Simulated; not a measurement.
Start from `C#C[BH][ZnH]` and change one atom or group to get `C#CBCO`.

PBE0-D4/def2-TZVP geometries, multiplicity 1. Each molecule was computed in one conformer, which needn't be the lowest.

Scalar relativity is left out up to krypton.

| property | `C#C[BH][ZnH]` |
| --- | --- |
| LUMO energy (ωB97M-V/def2-TZVPP) / eV | -0.77 |
| zero-point energy (PBE0-D4/def2-TZVP) / kJ/mol | 96.5 |
| HOMO–LUMO gap (PBE0/def2-TZVPP) / eV | 4.07 |
| HOMO–LUMO gap (B3LYP/def2-TZVPP) / eV | 3.72 |
| LUMO energy (B3LYP/def2-TZVPP) / eV | -2.89 |
| ideal-gas entropy at 298 K and 1 bar (rigid rotor, harmonic PBE0-D4/def2-TZVP) / J/(mol·K) | 316 |

(1) What does the change do to each property? (Best estimate.)

Answers

(1) Computed: 
```
                                                                                  property  `C#CBCO`  shift
                                                     LUMO energy (ωB97M-V/def2-TZVPP) / eV     -0.17   0.60
                                            zero-point energy (PBE0-D4/def2-TZVP) / kJ/mol     191.0   94.5
                                                      HOMO–LUMO gap (PBE0/def2-TZVPP) / eV      5.69   1.62
                                                     HOMO–LUMO gap (B3LYP/def2-TZVPP) / eV      5.23   1.51
                                                       LUMO energy (B3LYP/def2-TZVPP) / eV     -2.39   0.50
ideal-gas entropy at 298 K and 1 bar (rigid rotor, harmonic PBE0-D4/def2-TZVP) / J/(mol·K)       325      9
```

With PBE0 the HOMO falls by 1.11 eV and the LUMO rises by 0.52 eV, so the gap widens by about 1.63 eV. PBE moves the HOMO by -0.49 eV and ωB97M-V by -1.48 eV. The zero-point energy changes by 94.5 kJ/mol with +9 modes.

B3LYP here is the variant with VWN-RPA as its local correlation; programs differ in this.

Wall-clock times of runs on species here (7 to 10 atoms): PBE0-D4/def2-TZVPP single point (2 runs), 3.2 to 3.7 s each; B97M-V/def2-TZVPP single point (2 runs), 9.5 to 13 s each; wB97M-V/def2-TZVPP single point (2 runs), 12 to 15 s each; PBE0-D4/def2-TZVP relaxation (2 runs), 38 to 42 s each; PBE0-D4/def2-TZVP vibrational analysis (2 runs), 1.8 to 3 min each. They ran on 2 threads of Arm Neoverse V1 or Arm Neoverse V2. The hosts were shared, so the times are rough. The program was a development build.
